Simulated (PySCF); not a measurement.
A side-by-side comparison of computed properties.

First species: C5H8F3N.
Z-matrix (Å and degrees, GFN2-xTB geometry), rows numbered from 1:
```
C 
C   1  1.4913
C   2  1.5023  1  117.23
N   2  1.2627  1  117.70  3   179.98
C   4  1.4314  2  121.80  1   179.99
C   5  1.5230  4  108.37  2   179.90
F   6  1.3361  5  112.89  4    60.84
F   6  1.3489  5  110.79  4   179.96
F   6  1.3362  5  112.91  4   -60.96
H   1  1.0889  2  109.88  3    59.34
H   1  1.0888  2  109.83  3   -59.35
H   1  1.0852  2  109.84  3  -179.97
H   3  1.0902  2  109.90  1  -120.95
H   3  1.0854  2  111.45  1     0.09
H   3  1.0901  2  109.89  1   121.13
H   5  1.0984  4  112.71  2    61.38
H   5  1.0985  4  112.72  2   -61.59
```

Second species: C5H8F3N.
SMILES: `C(C(=C(F)F)F)CNC`

Levels: PBE0/def2-SVPD for dipole moment, HOMO energy, LUMO energy, HOMO–LUMO gap, static isotropic polarisability and electronic spatial extent ⟨r²⟩ about the centre of nuclear charge; TDDFT PBE0/def2-SVPD for lowest singlet excitation; TDA PBE0/def2-SVPD for lowest triplet excitation (Tamm–Dancoff); GFN2-xTB for rotational constant A and rotational constant C. Geometries: GFN2-xTB. Each species is one conformer at its optimised geometry, gas phase, non-relativistic unless stated. Electronic properties by PySCF.

The conformers computed, where there is a choice (atom-mapped SMILES and torsion angles):
- `[CH3:1][C:2]([CH3:3])=[N:4][CH2:5][C:6]([F:7])([F:8])[F:9]`: C2–N4–C5–C6 180°, N4–C5–C6–F7 61°
- `[CH3:1][NH:2][CH2:3][CH2:4][C:5]([F:6])=[C:7]([F:8])[F:9]`: C1–N2–C3–C4 178°, N2–C3–C4–C5 -61°, C3–C4–C5–F6 -75°

Values for the first species:

| Quantity | Value |
| --- | --- |
| Dipole moment | 4.62 D |
| HOMO energy | -7.47 eV |
| LUMO energy | -0.33 eV |
| HOMO–LUMO gap | 7.14 eV |
| Lowest singlet excitation | 5.18 eV |
| Lowest triplet excitation (Tamm–Dancoff) | 4.41 eV |
| Static isotropic polarisability | 72.4 au |
| Electronic spatial extent ⟨r²⟩ about the centre of nuclear charge | 1531 bohr² |
| Rotational constant A | 3.327 GHz |
| Rotational constant C | 0.744 GHz |

Question: Estimate the same properties for the second species, and the change in each.

Answer: 
```tsv
property	first	second	second less first
dipole moment	4.62 D	3.00 D	-1.62 D
HOMO energy	-7.47 eV	-6.69 eV	+0.78 eV
LUMO energy	-0.33 eV	0.38 eV	+0.71 eV
HOMO–LUMO gap	7.14 eV	7.07 eV	-0.07 eV
lowest singlet excitation	5.18 eV	5.84 eV	+0.66 eV
lowest triplet excitation (Tamm–Dancoff)	4.41 eV	4.48 eV	+0.07 eV
static isotropic polarisability	72.4 au	72.9 au	+0.5 au
electronic spatial extent ⟨r²⟩ about the centre of nuclear charge	1531 bohr²	1423 bohr²	-108 bohr²
rotational constant A	3.327 GHz	2.236 GHz	-1.091 GHz
rotational constant C	0.744 GHz	0.842 GHz	+0.098 GHz
```

On the first: No computed singlet falls in the visible range (750 to 380 nm, 1.65 to 3.26 eV); S1 lies 1.92 eV above its blue end. The polarisability is 10.73 Å³ as a volume (1 au = 0.148185 Å³), or 1.01 au for each of the 72 electrons.

On the second: The vertical singlet–triplet gap S1 − T1 is 1.36 eV (TDDFT singlet less Tamm–Dancoff triplet; S1: HOMO→LUMO, weight 0.92; T1: HOMO−1→LUMO+1, weight 0.44). The principal polarisabilities are 63.3, 71.2 and 84.2 au; their mean is the isotropic value.

Run times: of two timed runs behind this (TDDFT PBE0/def2-SVPD; inputs of 17 atoms), the shorter took 51 s of wall time and the longer 57 s, on one thread of Arm Neoverse V2. The hosts were shared with other jobs, which can slow a run.
